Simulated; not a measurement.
Reactions of `C[NH][InH][F]`.

Program: an electronic-structure code. Geometries: PBE0-D4/def2-TZVP. ΔE: electronic, gas phase. CCSD(T)/CBS is the MP2 limit (def2-TZVPP, def2-QZVPP) plus CCSD(T) − MP2 in def2-TZVPP, frozen cores. This one scheme is used for every species. Functionals use def2-TZVPP. def2 core potentials past Kr. For Ga, Ge, In, Sn outer-core shells are correlated without core-valence functions, which leaves a few kJ/mol of doubt a bond. Scalar relativity is left out up to krypton. Each species was taken in one conformer, which may not be the lowest.

| reaction | PBE-D4 (kJ/mol) |
| --- | --- |
| `C[NH][InH][F]` + `[CH3][Al]1[CH2][Zn]1` → `C[NH][In]([CH3])[F]` + `[CH2]1[AlH][Zn]1` | 24 |
| `C[NH][InH][F]` + `[NH2][AlH][OH]` → `[OH][InH][F]` + `C[NH][AlH][NH2]` | 35 |
| `C[NH][InH][F]` + `[SiH3][SiH2]S` → `[F][InH][SH]` + `CN[SiH2][SiH3]` | -62 |
| `C[NH][InH][F]` + `CC[BH][GeH3]` → `C[CH2][InH][F]` + `CN[BH][GeH3]` | -129 |
| `C[NH][InH][F]` + `OC(F)CF` → `F[CH2][InH][F]` + `CNC(O)F` | 41 |
| `C[NH][InH][F]` + CH₃OH → `C[NH][InH][OH]` + `CF` | 39 |
| `C[NH][InH][F]` + `O=C=[N][SnH2][F]` → `C[NH][In]([F])[F]` + `O=C=[N][SnH3]` | 22 |
| `C[NH][InH][F]` + H–F → `[F][InH][F]` + CH₃NH₂ | -47 |
| `C[NH][InH][F]` + `[CH3][Ga]([OH])[OH]` → `C[NH][InH][CH3]` + `[OH][Ga]([OH])[F]` | 16 |
| `C[NH][InH][F]` + `[Cl][InH][Cl]` → `[F][InH2]` + `C[NH][In]([Cl])[Cl]` | 11 |

(1) Give the CCSD(T)/CBS values in the same order. (Estimate.)

Largest T1 diagnostic: 0.020, for `[CH2]1[AlH][Zn]1`.

Results:

(1) The program gave: 18, 41, -59, -121, 57, 37, 22, -37, 17, 11 kJ/mol.

Wall times of runs on species here (2 to 13 atoms): PBE-D4/def2-TZVPP single point (31 runs), 0.2 to 16 s each on 2 to 4 threads; PBE0-D4/def2-TZVP vibrational analysis (26 runs), 1.2 s to 3.2 min each on 2 to 4 threads, plus one NVIDIA H100 GPU for one of the runs. They ran on various AMD EPYC, Arm Neoverse and Intel Xeon processors (where recorded). Some hosts and some GPUs were shared with other jobs. The program was a development build.
